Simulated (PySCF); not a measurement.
Si(H)(F)(Br)(OMe) (CH₄BrFOSi), SMILES F[SiH](OC)Br.

Geometry: PBE0-D3(BJ)/def2-SVP. The structure was generated by enumeration, and PubChem lists no compound with its InChIKey, so it may never have been made. Other conformers were not sampled.

Two levels are set side by side: PBE/def2-TZVP (PySCF) and M06-2X/def2-TZVP (PySCF). Same geometry, gas phase. Differences are taken from unrounded values.

| quantity | M06-2X |
|---|---|
| orbital gap (eV) | 11.31 |
| highest occupied level (eV) | -10.07 |
| lowest empty level (eV) | 1.24 |
| dipole moment (D) | 2.30 |
| mean polarisability (bohr³) | 56.7 |

### Question
What does PBE give, and how far is it from M06-2X? (Estimate from the structure and the level; the computed values follow.)

### Answer

```
quantity                       PBE  PBE minus M06-2X
---------------------------  -----  ----------------
orbital gap (eV)              6.80             -4.51
highest occupied level (eV)  -7.32              2.75
lowest empty level (eV)      -0.52             -1.76
dipole moment (D)             2.08             -0.22
mean polarisability (bohr³)   60.1               3.4
```

PBE's occupied levels lie high since its potential decays too fast outside the molecule; exact exchange lowers them and widens the gap. Loosely held outer electrons make PBE densities more polarisable. Differences between two approximate levels are no errors against the true value.

Rough cost on one machine, each run with all the roots and properties that it gave: M06-2X against PBE about 3 times.
